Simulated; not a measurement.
Consider the ligand exchange at a B–C bond: `S=CBS` + CH₃NH₂ → `CNBS` + `C=S`.

Gas-phase electronic energies from the program, PBE0-D4/def2-TZVP geometries. CBS: MP2 limit from def2 TZ/QZ plus the TZ coupled-cluster correction, frozen cores. This one scheme is used for every species. DFT in def2-TZVPP. B3LYP here is the variant with VWN-RPA as its local correlation; programs differ in this. Each species was taken in one conformer, which may not be the lowest.

CCSD(T)/CBS gives -103.6 kJ/mol.

Another level gave -104.8 kJ/mol. Which?
A. PBE/def2-TZVPP
B. B3LYP-D4/def2-TZVPP
C. HF/def2-TZVPP
D. CCSD/def2-TZVPP

B. B3LYP-D4 -104.8, PBE -98.1, CCSD/def2-TZVPP -109.2, HF/def2-TZVPP -122.0 kJ/mol.

Largest T1 diagnostic among the species: 0.017.

The D4 term adds +3.6 kJ/mol with B3LYP and +1.7 kJ/mol with PBE0; it sums over pairs of atoms, weighted by their polarisabilities, and B3LYP, whose exchange is more repulsive, gets the larger term. In def2-TZVPP, CCSD(T) changes the Hartree–Fock value by +16.7 kJ/mol (the triples alone add +3.9 kJ/mol) and MP2 changes it by +18.0 kJ/mol.

CCSD(T)/CBS has its own doubt, a few kJ/mol and more with outer-core shells, so smaller differences from it don't rank the levels.

Wall times of runs on species here (4 to 10 atoms): PBE0-D4/def2-TZVPP single point (4 runs), 0.6 to 3.6 s each; PBE0-D4/def2-TZVP vibrational analysis (3 runs), 12 s to 2.4 min each. They ran on 2 threads of AMD EPYC 7R13 or Arm Neoverse V1 (where recorded). Some hosts were shared with other jobs. The program was a development build.
